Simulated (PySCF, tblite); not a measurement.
Isomers of C7H6NPS, one GFN2-xTB conformer each. Single-point energies are computed at PBE0/pcSseg-1 (PySCF, gas phase, no added dispersion term), electronic only.

Question: Rank them by PBE0/pcSseg-1 energy, lowest first (kJ/mol).
A. `[CH3:1][S:2][c:3]1[cH:4][cH:5][cH:6][c:7]([C:8]#[N:9])[p:10]1` with C1–S2–C3–C4 180°
B. `[CH:1]#[C:2][c:3]1[n:4][c:5]([S:6][CH3:7])[cH:8][cH:9][p:10]1` with N4–C5–S6–C7 0°
C. `[CH3:1][S:2][c:3]1[cH:4][cH:5][cH:6][p:7][c:8]1[C:9]#[N:10]` with C1–S2–C3–C4 -2°

Answer: A (0.0), C (9.1), B (158.7).

As drawn, the lowest has a C≡N group, which the highest lacks; the highest has a C≡C bond, which the lowest lacks. Neighbours about 10 kJ/mol apart or less (CSc1cccc(C#N)p1 and CSc1cccpc1C#N) can change places with a better method, another conformer or zero-point energy. GFN2-xTB itself gives, in the same order: 0.0, 6.6, 69.8. Both levels put the same isomer lowest; measured from each level's own lowest isomer, the values differ by up to 88.9 kJ/mol (C#Cc1nc(SC)ccp1: 69.8 against 158.7).

Question: Which frontier levels, dipoles and rotational constants go with these structures?

Answer: 
```json
{"SMILES": "CSc1cccc(C#N)p1", "HOMO (eV, PBE0/pcSseg-1)": "-6.77", "LUMO (eV)": "-2.44", "dipole (D)": "4.54", "A, B, C (MHz)": "1996, 669.0, 502.6"}
{"SMILES": "CSc1cccpc1C#N", "HOMO (eV, PBE0/pcSseg-1)": "-6.86", "LUMO (eV)": "-2.41", "dipole (D)": "6.57", "A, B, C (MHz)": "1410, 909.1, 554.8"}
{"SMILES": "C#Cc1nc(SC)ccp1", "HOMO (eV, PBE0/pcSseg-1)": "-6.42", "LUMO (eV)": "-2.12", "dipole (D)": "0.72", "A, B, C (MHz)": "1506, 779.1, 515.2"}
```

Question: What happens when harmonic zero-point energies from GFN2-xTB frequencies are added?

Answer: 
```tsv
SMILES	ZPE (kJ/mol)	electronic (kJ/mol)	with ZPE (kJ/mol)
CSc1cccc(C#N)p1	284.0	0.0	0.0
CSc1cccpc1C#N	284.2	9.1	9.3
C#Cc1nc(SC)ccp1	278.6	158.7	153.3
```

The zero-point energies span 5.6 kJ/mol. The order is unchanged.

Wall times with 16 atoms in the input: PBE0/pcSseg-1 NMR shielding in PySCF (3 runs), 44 to 53 s each. They ran on one thread of Arm Neoverse V1 or Intel Xeon Platinum 8488C. The times give a sense of scale. The hosts were shared with other jobs, which can slow a run.
